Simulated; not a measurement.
HFSi, SMILES `F[SiH]` (charge 0, multiplicity 3).

Z-matrix (Å, degrees):
```
Si
F 1 1.6061
H 1 1.4933 2 114.01
```
Charge 0, spin multiplicity 3 (an excited state; the ground state of this silylene is a singlet). For a triplet, a (2e,2o) active space holds one electron in each orbital, so CASSCF is the same as ROHF.

Q: Give the CASSCF energy and the Davidson-corrected energy for frozen-core fic-MRCISD+Q@CASSCF(2e,2o)/cc-pVTZ // PBE0-D3(BJ)/def2-TZVP.

A: 
| Quantity | Value |
|---|---|
| CASSCF energy | -388.9694 Ha |
| corrected energy | -389.3189 Ha |
| weight of the reference | 0.926 |
